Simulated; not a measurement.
# A rate constant, worked out

An elementary step of CH$_{4}$F$_{2}$OSi, closed shell (CH₄F₂OSi ([CH3][Si]([OH])([F])[F]) → SiOF₂ ([O][Si]([F])[F]) + CH₄; Si–C, O–H broken or loosened, C–H formed or tightened). The start structure is the reactant molecule, and the electronic barrier above it is 3.146 eV by CCSD(T) at an estimated basis limit (MP2 extrapolated from triple and quadruple zeta, plus CCSD(T) − MP2 in triple zeta). Program: an electronic-structure code. Basis: def2-TZVPP and def2-QZVPP. Cores are frozen in the correlated methods. Extrapolation: Hartree–Fock as exp(−7.88 √X), correlation as X^−2.97. Harmonic wavenumbers at PBE0-D4/def2-TZVP, in cm⁻¹:

Start: 127, 172, 222, 246, 333, 344, 366, 698, 772, 785, 803, 921, 951, 993, 1297, 1446, 1448, 3065, 3153, 3153, 3928.

Saddle: 1047i, 70, 200, 290, 326, 346, 426, 460, 652, 817, 878, 964, 1234, 1247, 1268, 1426, 1450, 1904, 3057, 3133, 3191.

(1) Work out the transition-state-theory rate constant at 800 K from these numbers alone (harmonic vibrations; rotation, path degeneracy and anharmonicity left out), and the Wigner tunnelling factor. Use 1 cm⁻¹ = 1.2398 × 10⁻⁴ eV and k_B = 8.617 × 10⁻⁵ eV/K.

No T1 diagnostic of these runs exceeds 0.015.

Results:

(1) Zero-point energies, half the sums: start 25223/2 cm⁻¹ = 1.5636 eV; saddle, real modes only, 23339/2 cm⁻¹ = 1.4468 eV.
Barrier with zero-point energy: 3.146 + 1.4468 − 1.5636 = 3.0292 eV.
k_BT = 0.06894 eV, so the barrier is 43.94 k_BT.
Vibrational partition functions from the zero-point level, ln q = −Σ ln(1 − exp(−hν/k_BT)): start 9.386, saddle 8.607.
k = (k_BT/h) exp(ln q‡ − ln q) exp(−E0/k_BT), with log₁₀(k_BT/h in s⁻¹) = 13.22: log₁₀ k = 13.22 + (-0.779 − 43.94)/2.3026 = -6.20, so k ≈ 6 × 10^(-7) s⁻¹.
Wigner factor: 1 + (hν‡/k_BT)²/24 = 1 + (1.88)²/24 = 1.15. A change of 1 kcal/mol (0.043 eV) in the barrier would change k by a factor of 1.9 at this temperature.

Labels in which every atom is bracketed show which atoms are joined, not bond orders.

For scale, one of the runs: CCSD(T)/def2-TZVPP, 222 basis functions, launched by `dft run in.yaml --threads 4 --pin off --events-out ev --progress --plain --max-ram 9574MiB`. Hardware: 4 CPU threads of an Intel Xeon, shared host. Wall time 2.1 min; peak host memory 3.7 GiB.
